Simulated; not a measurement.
C$_{3}$H$_{10}$AlCl$_{2}$N, singlet, at a GFN2-xTB geometry (such geometries of metal compounds can be far from the true shape), with bond 13-7 at 1.4 times its length; SC-NEVPT2/STO-3G, CASSCF(6,4) run with an electronic-structure code.

The program was given this input:
Input:
```yaml
crystal:
  periodic: [false, false, false]
  atoms:
    - {symbol: Al, position_ang: [-0.60794190, -0.12656272, 0.66827793]}
    - {symbol: H, position_ang: [-1.27553605, -1.50378870, 0.83274410]}
    - {symbol: Cl, position_ang: [0.76071074, 0.34058974, 2.12301327]}
    - {symbol: Cl, position_ang: [-1.84295141, 1.34249053, -0.05582876]}
    - {symbol: C, position_ang: [1.44748215, -1.73855973, -0.59645171]}
    - {symbol: N, position_ang: [0.59078634, -0.62875498, -0.99509653]}
    - {symbol: C, position_ang: [1.40090117, 0.49672413, -1.44563260]}
    - {symbol: C, position_ang: [-0.30254983, -1.06513963, -2.06094403]}
    - {symbol: H, position_ang: [2.02170256, -2.12462291, -1.44429302]}
    - {symbol: H, position_ang: [0.82697259, -2.53493801, -0.18683783]}
    - {symbol: H, position_ang: [2.13099353, -1.40721102, 0.18300021]}
    - {symbol: H, position_ang: [0.74636753, 1.32453834, -1.71821028]}
    - {symbol: H, position_ang: [2.26415350, 0.11440901, -2.65299835]}
    - {symbol: H, position_ang: [2.04608841, 0.82439995, -0.63055516]}
    - {symbol: H, position_ang: [0.25730780, -1.44567595, -2.92080466]}
    - {symbol: H, position_ang: [-0.95413604, -1.84955948, -1.67733625]}
    - {symbol: H, position_ang: [-0.92643964, -0.23069712, -2.37557441]}
basis:
  gaussian:
    orbitals: STO-3G
magnetization: {spin_polarized: false}
correlation: {method: sc_nevpt2, electrons: all, active_space: {window: {electrons: 6, orbitals: 4}}}
```

**Question.** Predict the main parts of the log of this run.

**Answer.** 
```
Functional definition: HF
722 factors; integrals over basis functions are off by at most 4.2e-5 eV
mean field evaluation 1: about -35918.6766 eV, gradient 2.7e1 eV
mean field evaluation 2: about -35919.0005 eV, gradient 2.7e1 eV
mean field evaluation 4: about -35921.9397 eV, gradient 1.8e0 eV
mean field evaluation 8: about -35921.9541 eV, gradient 2.9e-5 eV
mean field -35921.95406092 eV, -1320.1074629640 hartree, gradient 1.6e-6 eV, S^2 0.000000; 0 other end points of the search recorded, 0 dependent functions left out
reference -35921.95406092 eV, -1320.1074629640 hartree; 41, 41 occupied and 16, 16 virtual orbitals, 722 factors
state -35923.05453165 eV, -1320.1479045174 hartree
state -35923.05453165 eV, -1320.1479045174 hartree; corrected -35929.57251052 eV, -1320.3874358226 hartree
Total energy: -35929.57251052 eV, -1320.3874358226 hartree
```
